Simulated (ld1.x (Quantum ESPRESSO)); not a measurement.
PW91 PAW dataset for Hf (Z = 72), scalar-relativistic all-electron reference.

The input file (ld1.x (Quantum ESPRESSO) 7.5):

```
&input
   title='Hf', zed=72., rel=1, dft='PW91', iswitch=3,
   config='[Xe] 4f14 5d2 6s2 6p0',
   nld=3, rlderiv=2.85, eminld=-7.0, emaxld=5.0, deld=0.02
 /
 &inputp
   pseudotype=3, lpaw=.true., tm=.true., lloc=-1, rcloc=2.45,
   nlcc=.true., new_core_ps=.true.,
   which_augfun='GAUSS', rmatch_augfun=1.30,
   file_pseudopw='Hf.UPF', file_wfcaegen='ae.wfc', file_wfcncgen='nc.wfc', file_beta='beta', file_chi='chi', file_wfcusgen='us.wfc'
 /
6
5S  1  0   2.00   0.00  1.45  1.55  0.0
6S  2  0   2.00   0.00  1.45  1.55  0.0
5P  2  1   6.00   0.00  2.45  2.60  0.0
6P  3  1   0.00   0.00  2.45  2.60  0.0
5D  3  2   2.00   0.00  2.00  2.35  0.0
5D  3  2   0.00   2.35  2.00  2.35  0.0
 &test
   configts(1)='5s2 5p6 5d2 6s2 6p0'
 /
```

Command:

```bash
ld1.x < Hf.in > Hf.out
```

Resulting log (shortened: banner, matrices, multipoles, cross overlaps and the repeated all-electron block are left out):

```
Program LD1 v.7.5
     --------------------------- All-electron run ----------------------------

     Hf
     scalar relativistic calculation

     atomic number is 72.00
     dft =PW91   lsd =0 sic =0 latt =0  beta=0.20 tr2=1.0E-14
     Exchange-correlation= PW91
                           (   1   4   2   2   0   0   0)
     mesh =1271 r(mesh) =  99.31870 a.u. xmin = -7.00 dx = 0.01250
     1 Ry =  13.60569312 eV, c = 137.03599908

     n l     nl                  e(Ry)          e(Ha)          e(eV)
     1 0     1S 1( 2.00)     -4799.0273     -2399.5137    -65294.0933
     2 0     2S 1( 2.00)      -820.7257      -410.3628    -11166.5415
     2 1     2P 1( 6.00)      -720.6241      -360.3121     -9804.5904
     3 0     3S 1( 2.00)      -187.0018       -93.5009     -2544.2885
     3 1     3P 1( 6.00)      -157.1023       -78.5511     -2137.4854
     4 0     4S 1( 2.00)       -37.6708       -18.8354      -512.5376
     4 1     4P 1( 6.00)       -27.8629       -13.9315      -379.0946
     3 2     3D 1(10.00)      -121.7243       -60.8621     -1656.1429
     5 0     5S 1( 2.00)        -4.9296        -2.4648       -67.0706
     5 1     5P 1( 6.00)        -2.6180        -1.3090       -35.6199
     4 2     4D 1(10.00)       -15.1927        -7.5964      -206.7073
     4 3     4F 1(14.00)        -1.2412        -0.6206       -16.8873
     5 2     5D 1( 2.00)        -0.2014        -0.1007        -2.7408
     6 0     6S 1( 2.00)        -0.3789        -0.1894        -5.1547
     6 1     6P 1( 0.00)        -0.1055        -0.0528        -1.4359

     final scf error:  2.6E-15 reached in  38 iterations

     Etot =  -30159.573745 Ry,  -15079.786873 Ha, -410341.905097 eV

     Ekin =   33049.919890 Ry,   16524.959945 Ha,  449667.067763 eV
     Encl =  -74404.896134 Ry,  -37202.448067 Ha,-1012330.183645 eV
     Eh   =   11813.703471 Ry,    5906.851735 Ha,  160733.624071 eV
     Exc  =    -618.300972 Ry,    -309.150486 Ha,   -8412.413285 eV

     normalization and overlap integrals

     s(1S/1S) =  1.000000  <r> =   0.0190  <r2> =    0.0005  r(max) =   0.0120
     s(2S/2S) =  1.000000  <r> =   0.0804  <r2> =    0.0076  r(max) =   0.0679
     s(2P/2P) =  1.000000  <r> =   0.0717  <r2> =    0.0063  r(max) =   0.0556
     s(3S/3S) =  1.000000  <r> =   0.2086  <r2> =    0.0498  r(max) =   0.1917
     s(3P/3P) =  1.000000  <r> =   0.2085  <r2> =    0.0504  r(max) =   0.1893
     s(4S/4S) =  1.000000  <r> =   0.4682  <r2> =    0.2475  r(max) =   0.4375
     s(4P/4P) =  1.000000  <r> =   0.4976  <r2> =    0.2818  r(max) =   0.4599
     s(3D/3D) =  1.000000  <r> =   0.1890  <r2> =    0.0419  r(max) =   0.1550
     s(5S/5S) =  1.000000  <r> =   1.1347  <r2> =    1.4492  r(max) =   1.0109
     s(5P/5P) =  1.000000  <r> =   1.3424  <r2> =    2.0512  r(max) =   1.1599
     s(4D/4D) =  1.000000  <r> =   0.5351  <r2> =    0.3323  r(max) =   0.4716
     s(4F/4F) =  1.000000  <r> =   0.6772  <r2> =    0.5953  r(max) =   0.4542
     s(5D/5D) =  1.000000  <r> =   2.5104  <r2> =    7.9334  r(max) =   1.6876
     s(6S/6S) =  1.000000  <r> =   3.4430  <r2> =   13.5433  r(max) =   2.8888
     s(6P/6P) =  1.000000  <r> =   5.1656  <r2> =   31.1199  r(max) =   4.0484

     ------------------------ End of All-electron run ------------------------

     --------------------- Generating PAW atomic setup --------------------

      Generating local potential from pseudized AE potential:
      Matching radius rcloc =   2.4500

      Local pseudo, rcloc= 2.456 Estimated cut-off energy=     4.09 Ry

      Computing core charge for nlcc:

       r > 0.90 : true rho core
      Core charge pseudized with two Bessel functions
      Integrated core pseudo-charge :  27.39
      Wfc-us  5S rcutus= 1.566  Estimated cut-off energy=    21.56 Ry
      Wfc-us  6S rcutus= 1.566  Estimated cut-off energy=    40.43 Ry
      Wfc-us  5P rcutus= 2.581  Estimated cut-off energy=    13.23 Ry
      Wfc-us  6P rcutus= 2.581  Estimated cut-off energy=    24.84 Ry
      Wfc-us  5D rcutus= 2.336  Estimated cut-off energy=    20.84 Ry
      Wfc-us  5D rcutus= 2.336  Estimated cut-off energy=    37.91 Ry

     Required augmentation: GAUSS   radius:    1.300000
     Message from routine us2paw:
     GAUSS augmentation functions are ususally harder than BESSEL; use BESSEL instead unless you have discontinuity in local potential

     Estimated PAW energy = -698.809698 Ryd

     ------------------- End of pseudopotential generation -------------------

     Computing logarithmic derivative in   2.83517
     Computing logarithmic derivative in   2.83517
     Computing the partial wave expansion
     R is outside the sphere for l=    0 j= 0.00
     R is outside the sphere for l=    0 j= 0.00
     R is outside the sphere for l=    1 j= 0.00
     R is outside the sphere for l=    1 j= 0.00
     R is outside the sphere for l=    2 j= 0.00
     R is outside the sphere for l=    2 j= 0.00

     ---------------------- Testing the pseudopotential ----------------------

     Hf
     scalar relativistic calculation

     atomic number is 72.00   valence charge is 12.00
     dft = SLA  PW   GGX  GGC   lsd =0 sic =0 latt =0  beta=0.20 tr2=1.0E-14
     mesh =1271 r(mesh) =  99.31870 xmin = -7.00 dx = 0.01250

     n l     nl             e AE (Ry)        e PS (Ry)    De AE-PS (Ry)
     1 0     5S   1( 2.00)       -4.92960       -4.92954       -0.00006
     2 1     5P   1( 6.00)       -2.61801       -2.61796       -0.00005
     3 2     5D   1( 2.00)       -0.20144       -0.20143       -0.00002
     2 0     6S   1( 2.00)       -0.37887       -0.37886       -0.00000
     3 1     6P   1( 0.00)       -0.10554       -0.10554        0.00000

     eps = 2.7E-15  iter = 23

     Etot =  -30159.573745 Ry,  -15079.786873 Ha, -410341.905097 eV
     Etotps =  -698.809697 Ry,    -349.404849 Ha,   -9507.790292 eV

     Ekin =     199.935517 Ry,      99.967758 Ha,    2720.261284 eV
     Encl =    -355.530588 Ry,    -177.765294 Ha,   -4837.240081 eV
     Ehrt =      75.086604 Ry,      37.543302 Ha,    1021.605287 eV
     Ecxc =    -618.301229 Ry,    -309.150615 Ha,   -8412.416782 eV
     (Ecc =     -92.775844 Ry,     -46.387922 Ha,   -1262.279656 eV)

     ---------------------- End of pseudopotential test ----------------------
```

Generation and configuration tests took about 2.3 s on one core of a shared server CPU.

Transferability test of the new file with ld1.x, input:

```
&input
   title='Hf', zed=72., rel=1, dft='PW91', iswitch=2,
   config='[Xe] 4f14 5d2 6s2 6p0'
 /
 &test
   file_pseudo='Hf.UPF', nconf=8,
   configts(1)='5s2 5p6 5d2 6s2 6p0',
   configts(2)='5s2 5p6 5d2 6s1 6p0',
   configts(3)='5s2 5p6 5d2 6s0 6p0',
   configts(4)='5s2 5p6 5d1 6s0 6p0',
   configts(5)='5s2 5p6 5d2 6s0 6p1',
   configts(6)='5s2 5p6 5d3 6s1 6p0',
   configts(7)='5s2 5p6 5d1 6s2 6p1',
   configts(8)='5s2 5p6 5d2 6s1.5 6p0'
 /
```

```bash
ld1.x < Hf.test.in > Hf.test.out
```

Pseudopotential blocks of its output, shortened (energy terms left out):

```
     ---------------------- Testing the pseudopotential ----------------------

     n l     nl             e AE (Ry)        e PS (Ry)    De AE-PS (Ry)
     1 0     5S   1( 2.00)       -4.92960       -4.92954       -0.00006
     2 1     5P   1( 6.00)       -2.61801       -2.61796       -0.00005
     3 2     5D   1( 2.00)       -0.20144       -0.20143       -0.00002
     2 0     6S   1( 2.00)       -0.37887       -0.37886       -0.00000
     3 1     6P   1( 0.00)       -0.10554       -0.10554        0.00000

     eps = 3.1E-15  iter = 12

     Etot =  -30159.573745 Ry,  -15079.786873 Ha, -410341.905100 eV
     Etotps =  -698.809698 Ry,    -349.404849 Ha,   -9507.790301 eV

     ---------------------- End of pseudopotential test ----------------------

          ---------------------- Testing the pseudopotential ----------------------

     n l     nl             e AE (Ry)        e PS (Ry)    De AE-PS (Ry)
     1 0     5S   1( 2.00)       -5.44028       -5.44058        0.00030
     2 1     5P   1( 6.00)       -3.12950       -3.12973        0.00024
     3 2     5D   1( 2.00)       -0.68162       -0.68175        0.00013
     2 0     6S   1( 1.00)       -0.81093       -0.81101        0.00008
     3 1     6P   1( 0.00)       -0.47075       -0.47096        0.00020

     eps = 4.3E-15  iter = 12

     Etot =  -30158.983472 Ry,  -15079.491736 Ha, -410333.874022 eV
     Etotps =  -698.219187 Ry,    -349.109593 Ha,   -9499.755990 eV
     dEtot_ae =       0.590273 Ry
     dEtot_ps =       0.590511 Ry,   Delta E=      -0.000238 Ry

     ---------------------- End of pseudopotential test ----------------------

          ---------------------- Testing the pseudopotential ----------------------

     n l     nl             e AE (Ry)        e PS (Ry)    De AE-PS (Ry)
     1 0     5S   1( 2.00)       -6.03930       -6.04256        0.00326
     2 1     5P   1( 6.00)       -3.72645       -3.72888        0.00243
     3 2     5D   1( 2.00)       -1.23210       -1.23331        0.00120
     2 0     6S   1( 0.00)       -1.28854       -1.28921        0.00066
     3 1     6P   1( 0.00)       -0.88827       -0.89038        0.00211

     eps = 1.0E-14  iter = 15

     Etot =  -30157.938154 Ry,  -15078.969077 Ha, -410319.651750 eV
     Etotps =  -697.173230 Ry,    -348.586615 Ha,   -9485.525016 eV
     dEtot_ae =       1.635591 Ry
     dEtot_ps =       1.636468 Ry,   Delta E=      -0.000877 Ry

     ---------------------- End of pseudopotential test ----------------------
```

The test run then stopped with an error in new_paw_hamiltonian: “negative rho”.
